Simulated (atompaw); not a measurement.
## PBE PAW (atompaw) dataset for potassium, scalar-relativistic all-electron reference.

atompaw 4.2.0.5 input, output lines left out:

```
K 19
GGA-PBE scalarrelativistic loggrid 1500 logderivrange -5 5 251
4 4 3 0 0 0
4 0 0
4 1 0
3 2 0
0 0 0
c
c
v
v
c
v
v
v
2
2.45 1.85 2.05 2.15
n
n
y
2.55
n
custom rrkj vanderbiltortho sinc
3 0 troulliermartins
2.15
2.45
2.20
2.45
2.45
2.45
```

All-electron outer shells of the reference configuration (PBE, scalar-relativistic, ld1.x):

```json
{"shell": "2p", "level (eV)": "-286.28", "outermost node (bohr)": "–", "outermost maximum (bohr)": "0.26"}
{"shell": "3s", "level (eV)": "-41.45", "outermost node (bohr)": "0.48", "outermost maximum (bohr)": "1.08"}
{"shell": "3p", "level (eV)": "-24.88", "outermost node (bohr)": "0.45", "outermost maximum (bohr)": "1.15"}
{"shell": "4s", "level (eV)": "-6.22", "outermost node (bohr)": "1.56", "outermost maximum (bohr)": "3.51"}
{"shell": "3d", "level (eV)": "-3.81", "outermost node (bohr)": "–", "outermost maximum (bohr)": "1.76"}
{"shell": "4p", "level (eV)": "-3.75", "outermost node (bohr)": "1.81", "outermost maximum (bohr)": "4.34"}
```

(1) Does this generation succeed?

## Answers

(1) No. atompaw 4.2.0.5 stopped with "atompaw: The overlap operator has at least one negative eigenvalue!": the overlap operator built from these waves and projectors is not positive definite.

Time and hardware: the atompaw run behind this lasted 1.7 s of wall time on one thread (processor not recorded).
